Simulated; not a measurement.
`O[CH2][Zn][SH]` + `C[SiH](F)S` → `[SH][Zn][SH]` + `C[SiH](F)CO`  (redistribution)

Isolated molecules relaxed with PBE0-D4/def2-TZVP; ΔE leaves out vibrations. CCSD(T)/CBS adds triple-zeta CCSD(T) − MP2 to the extrapolated MP2 energy (def2 sets, frozen cores). DFT in def2-TZVPP. B3LYP here is the variant with VWN-RPA as its local correlation; programs differ in this. Scalar relativity is left out up to krypton. Each species was taken in one conformer, which may not be the lowest.

CCSD(T)/CBS gives -56.8 kJ/mol.

(1) Another level gave -51.1 kJ/mol. Which?
A. CCSD/def2-TZVPP
B. HF/def2-TZVPP
C. PBE-D4/def2-TZVPP
D. B3LYP/def2-TZVPP

Largest T1 diagnostic among the species: 0.014.

Answers

(1) D. B3LYP -51.1, CCSD/def2-TZVPP -56.2, PBE-D4 -43.5, HF/def2-TZVPP -73.9 kJ/mol.

In def2-TZVPP, CCSD(T) changes the Hartree–Fock value by +20.9 kJ/mol (the triples alone add +3.1 kJ/mol) and MP2 by +24.2 kJ/mol. From PBE to PBE0 (25 % exact exchange), in def2-TZVPP and without D4, ΔE moves by −8.6 kJ/mol.

Wall-clock times of runs on species here (5 to 12 atoms): PBE-D4/def2-TZVPP single point (4 runs), 2 to 7.5 s each; CCSD(T)/def2-TZVPP single point (2 runs), 37 s to 3.6 min each. They ran on 2 to 4 threads of Arm Neoverse V1 (where recorded). Some hosts were shared, and the program was a development build.
